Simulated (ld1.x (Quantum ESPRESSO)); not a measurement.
**gallium (Ga): RRKJ pseudisation with PBEsol, scalar-relativistic reference atom.**

- Element: gallium (Ga)
- Generator: ld1.x (Quantum ESPRESSO) 7.5
- Type: norm-conserving RRKJ (Kleinman–Bylander form)
- Functional: PBEsol
- Relativity: scalar-relativistic
- Frozen core: [Ar]
- Valence charge: 13
- Reference configuration: 3d10 4s1 4p0 (charge +2)
- Partial waves: 4s (bound): rc 1.30 bohr; 4p (bound, empty): rc 1.45 bohr; 3d (bound): rc 1.40 bohr
- Local potential: all-electron potential smoothed inside 1.40 bohr (lloc = -1)
- Core correction: none
- rho0: 0.001

All-electron outer shells of the reference configuration (PBEsol, scalar-relativistic, ld1.x):

```
shell  level (eV)  outermost node (bohr)  outermost maximum (bohr)
   3p     -119.04                   0.24                      0.56
   3d      -39.39                      –                      0.53
   4s      -26.03                   0.80                      1.78
   4p      -17.65                   0.86                      2.12
```

(1) Is a potential produced?

## Answers

(1) No. ld1.x (Quantum ESPRESSO) 7.5 stopped with "compute_chi: n is too large": the Bessel-function wave could not be built (negative determinant in compute_phi), and the routine for χ then failed on it.

The calculation behind this lasted 0.66 s of wall time on one thread (processor not recorded).
